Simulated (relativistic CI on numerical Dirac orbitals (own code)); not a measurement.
Cm LV: computed level list

These numbers are calculated, not measured: Dirac-Coulomb-Breit CI, orbitals from a KLI potential per configuration, model QED, unscaled Slater integrals (own radial code, finite nucleus).

Configurations in the expansion (outside the closed core [Ar] 3d10): 4s²4p⁶4d⁶, 4s²4p⁶4d⁵4f, 4s²4p⁵4d⁷, 4s²4p⁴4d⁸, 4s4p⁶4d⁷, 4s4p⁶4d⁶4f, 4p⁶4d⁸, 4s4p⁵4d⁸, 4s²4p⁶4d⁵5s, 4s²4p⁶4d⁵5d, 4s²4p⁴4d⁷5s, 4s²4p⁶4d⁴5s², 4s4p⁶4d⁶5s, 4s²4p⁶4d⁵6s, 4p⁶4d⁷5s, 4s4p⁶4d⁵5s². Levels of other configurations are missing.

The lowest level is 4s²4p⁶4d⁶ ³F4, with 42 % of that term; Hund's rules for 4s²4p⁶4d⁶ give ⁵D with J = 4, of which the calculation keeps J, while another term leads.

```csv
No.,Configuration,Term,J,E (eV),%,Next component (%),Lifetime (s)
1,4s²4p⁶4d⁶,³F,4,0.000,42,25 ⁵D,
2,4s²4p⁶4d⁶,³P,2,4.209,37,22 ³D,1.00e+02
3,4s²4p⁶4d⁶,³P,0,15.098,58,31 ¹S,2.28e-01
4,4s²4p⁶4d⁶,⁵D,3,66.268,55,29 ³F,2.61e-07
5,4s²4p⁶4d⁶,⁵D,4,66.938,46,23 ³H,2.99e-07
6,4s²4p⁶4d⁶,⁵D,1,68.840,42,32 ³P,2.27e-07
7,4s²4p⁶4d⁶,³G,5,72.140,62,38 ³H,1.35e-06
8,4s²4p⁶4d⁶,³H,6,72.637,64,36 ¹I,2.12e-03
9,4s²4p⁶4d⁶,³F,2,75.432,46,26 ³P,4.64e-07
10,4s²4p⁶4d⁶,³D,3,76.660,35,24 ³G,7.84e-07
11,4s²4p⁶4d⁶,³P,0,81.131,57,37 ¹S,3.34e-05
12,4s²4p⁶4d⁶,³P,1,84.462,72,23 ³D,6.05e-07
13,4s²4p⁶4d⁶,¹G,4,84.971,48,24 ³F,2.01e-05
14,4s²4p⁶4d⁶,¹D,2,85.311,27,26 ³D,3.71e-06
15,4s²4p⁶4d⁶,³F,3,85.623,57,38 ¹F,1.28e-06
16,4s²4p⁶4d⁶,⁵D,2,135.546,66,21 ³P,1.30e-07
17,4s²4p⁶4d⁶,⁵D,0,136.890,67,31 ¹S,1.16e-07
18,4s²4p⁶4d⁶,³H,4,139.513,42,34 ³F,1.67e-07
19,4s²4p⁶4d⁶,⁵D,3,140.817,36,18 ³D,1.74e-07
20,4s²4p⁶4d⁶,³H,5,142.530,62,38 ³G,2.81e-07
21,4s²4p⁶4d⁶,¹I,6,144.978,64,36 ³H,4.90e-07
22,4s²4p⁶4d⁶,³F,3,146.024,43,36 ³G,2.52e-07
23,4s²4p⁶4d⁶,³D,1,146.275,51,38 ³P,2.05e-07
24,4s²4p⁶4d⁶,¹G,4,148.475,47,38 ³G,3.50e-07
25,4s²4p⁶4d⁶,³F,2,148.804,36,31 ³P,3.04e-07
26,4s²4p⁶4d⁶,³F,2,155.344,64,21 ³P,1.98e-07
27,4s²4p⁶4d⁶,³F,4,158.698,61,34 ¹G,3.25e-07
28,4s²4p⁶4d⁶,¹D,2,167.818,73,12 ³P,3.74e-07
29,4s²4p⁶4d⁶,¹S,0,177.945,78,21 ³P,2.89e-07
30,4s²4p⁶4d⁶,³P,1,208.863,57,43 ⁵D,8.48e-08
```

Energies count from the lowest computed level; lifetimes are radiative, by E1, M1, E2, M2 decay to levels of this space only.

The mean weight of the leading LS term, summed over parents, in these 30 levels is 53 %, and that of the leading jj configuration (from the same eigenvectors) 99 %, so jj coupling describes them better and the LS labels are nominal.

At this charge energies of transitions that change n are usually good to better than 1 %, and those within a shell (Δn = 0) to a few per cent.

LS names give the leading component of a level, which can be under half, so a name can repeat, a term be missing and a line seem to break the LS rules.

The run behind this took 2.9 s of wall time on one thread (processor not recorded).
